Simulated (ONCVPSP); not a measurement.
Cutoff test, thorium, ONCV

thorium (Th), optimised norm-conserving Vanderbilt (ONCV), made with ONCVPSP 4.0.1 (LDA (Perdew-Wang 92), scalar-relativistic). Core [Xe] 4f14 5d10, reference 6s2 6p6 6d2 7s1.5 (charge +0.5). Waves: 6s+7s: rc 2.75 bohr, ncon 3, nbas 8, qcut 5 1/bohr, 2 projectors; 6p: rc 3.15 bohr, ncon 3, nbas 6, qcut 4.5 1/bohr, 2 projectors, debl 1.3 Ha; 6d: rc 4.00 bohr, ncon 4, nbas 9, qcut 4.6 1/bohr, 2 projectors, debl 1.4 Ha; f scattering state at 0.02 Ha: rc 3.85 bohr, ncon 4, nbas 9, qcut 3.2 1/bohr, 2 projectors, debl 3.6 Ha. Local part: polynomial inside 2.20 bohr (lpopt 1, dvloc0 2 Ha). Core correction: Teter function fitted to the true core (icmod 2), fcfact 0.45.

In the p channel the program set the typed energies aside and used -0.970, 0.050 Ha. In the f channel the program set the typed energies aside and used -0.253, 3.347 Ha.

Q: For each optimised wave give the share of its norm inside rc, the residual kinetic energy above qcut (Ha) and the cutoffs (Ha) for errors of 10, 1, 0.1 and 0.01 mHa per electron.

A:

```csv
wave,norm inside rc,residual KE,10 mHa,1 mHa,0.1 mHa,0.01 mHa
6s,0.983,1.2e-07,4.7,7.2,8.9,10.3
7s,0.160,2.9e-07,3.6,7.2,9.1,10.6
6p,0.964,1.5e-07,3.4,4.6,5.4,6.2
p projector 2,0.056,1.0e-07,2.4,3.5,4.6,6.2
6d,0.817,4.8e-10,3.3,4.7,6.0,7.0
d projector 2,0.239,2.2e-09,4.1,5.3,6.3,7.2
f projector 1,0.984,9.4e-03,5.6,20.2,24.4,35.9
f projector 2,0.206,2.1e-02,5.5,13.7,28.4,33.7
```

The occupied waves need 7.2 Ha and 9.1 Ha for 1 and 0.1 mHa. The cutoffs count occupied waves only; projector 1 of the f channel, the hardest unoccupied one, needs 20 Ha at the loose tolerance.

The ONCVPSP run behind this took 8.3 s (wall time) on one thread (processor not recorded). The command was `oncvpsp.x < Th.dat > Th.out`.
